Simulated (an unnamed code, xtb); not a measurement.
One start relaxed at several levels (xtb for GFN2-xTB, else the unnamed code in def2-TZVP with def2 ECPs; the unnamed code runs restricted): HfBr4, start shape: square planar.

```xyz
5

Hf     0.0000     0.0000     0.0000
Br    -0.1608     2.2417    -2.0576
Br    -2.8935     0.5250     0.7981
Br     0.1608    -2.2417     2.0576
Br     2.8935    -0.5250    -0.7981
```
Charge 0, spin multiplicity 1.

The start has about D4h symmetry, which a relaxation tends to keep; saddle points are then followed down their imaginary modes, and whether a run stops on one can hang on numerical noise. Bonds are judged by distance (1.2 times the sum of covalent radii, 1.32 for bridging hydrogen, 1.5 where pieces are held stiffly; atoms across a flat four-ring of two O, N, S or halogen bridges, and doubly bridged s-block atoms, are not joined).

| level | first stationary point | lowering from it (kcal/mol) | final structure | point group | Br–Hf bonds (Å) | lowest mode (cm⁻¹) | rough cost (core-s, shared machine) |
|---|---|---|---|---|---|---|---|
| GFN2-xTB | very flat minimum (lowest mode 12 cm⁻¹; its symmetry is not resolved) | 0.0 | same bonds, square planar | D4h | 2.534 | 12 | - |
| PBE | first-order saddle, 68i cm⁻¹ | 49.0 | same bonds, tetrahedral | Td | 2.484 | 60 | 400 |
| B3LYP (VWN5) | first-order saddle, 68i cm⁻¹ | 50.9 | same bonds, tetrahedral | Td | 2.491 | 62 | 800 |

Spin–orbit coupling is left out, which matters for heavy atoms.
GFN2-xTB: Another start of this set ends 4.75 kcal/mol lower at this level (tetrahedral; that end against this one: Br–Hf 2.49 against 2.53 Å; sorted bond angles differing by up to 71°; Td).
